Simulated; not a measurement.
Wavefunction ladder for `[CH3][Al]([Cl])[I]`

| atom | x (Å) | y (Å) | z (Å) |
| --- | --- | --- | --- |
| C1 | -0.124 | 0.591 | 0.804 |
| Al2 | 0.161 | -0.509 | -0.759 |
| Cl3 | 1.697 | -0.061 | -2.108 |
| I4 | -1.227 | -2.480 | -1.275 |
| H5 | -0.962 | 0.234 | 1.404 |
| H6 | 0.774 | 0.600 | 1.428 |
| H7 | -0.320 | 1.625 | 0.507 |

Charge 0, multiplicity 1. Correlated methods include outer-core shells of I, which these sets cover unevenly. I: def2 effective core potential. The structure was optimised at the PBE0-D4/def2-TZVP level. Frozen core, restricted reference, the Gaussian-basis code of the program.

```json
{"basis": "def2-SVP", "HF (Eh)": "-1037.58831", "MP2 corr.": "-0.45104", "CCSD corr.": "-0.49006", "(T)": "-0.01191", "CCSD(T) total": "-1038.09028"}
{"basis": "def2-TZVPP", "HF (Eh)": "-1037.88410", "MP2 corr.": "-0.93281", "CCSD corr.": "-0.93687", "(T)": "-0.02934", "CCSD(T) total": "-1038.85031"}
{"basis": "def2-QZVPP", "HF (Eh)": "-1037.90661", "MP2 corr.": "-1.14134", "CCSD corr.": "–", "(T)": "–", "CCSD(T) total": "–"}
```

Wall-clock times of runs on this molecule (7 atoms): PBE0-D4/def2-SVP single point, 1.9 s; CCSD(T)/def2-SVP single point, 7 s; PBE0-D4/def2-TZVP relaxation, 23 s; PBE0-D4/def2-TZVP vibrational analysis, 2.1 min. They ran on 2 threads (processor not recorded). The program was a development build.
